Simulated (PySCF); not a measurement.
Ligands exchanged one at a time, Si CH3-C2H5. Gas-phase values, no solvent. One relaxed conformer stands for each flexible species; it need not be the lowest. Strings in code marks are SMILES.

The HOMO from two functionals at the same geometries (B3LYP-D3(BJ)/def2-SVP), both in PySCF: PBE-D3(BJ)/def2-TZVP and B3LYP-D3(BJ)/def2-TZVP. B3LYP has the VWN-RPA correlation part, as in Gaussian. 

```
species                                                               B3LYP-D3(BJ)/def2-TZVP (eV)
--------------------------------------------------------------------  ---------------------------
0 of 4 CH3 replaced by C2H5                                                                 -8.10
1 of 4 CH3 replaced by C2H5 (`CC[Si](C)(C)C` (C–C–Si–C torsion 60°))                        -7.62
3 of 4 CH3 replaced by C2H5 (`C(C)[Si](CC)(CC)C`)                                           -7.47
4 of 4 CH3 replaced by C2H5 (`CC[Si](CC)(CC)CC`)                                            -7.47
```

Problem. What does PBE-D3(BJ)/def2-TZVP give for each?

Solution. 
- 0 of 4 CH3 replaced by C2H5: -6.99
- 1 of 4 CH3 replaced by C2H5 (`CC[Si](C)(C)C` (C–C–Si–C torsion 60°)): -6.53
- 3 of 4 CH3 replaced by C2H5 (`C(C)[Si](CC)(CC)C`): -6.39
- 4 of 4 CH3 replaced by C2H5 (`CC[Si](CC)(CC)CC`): -6.39
Over these rows, drawn at random from the members with no instability flagged (it was tested for open shells, ions and some series alone), PBE minus B3LYP-D3(BJ): mean +1.09 eV, from +1.08 eV to +1.11 eV.
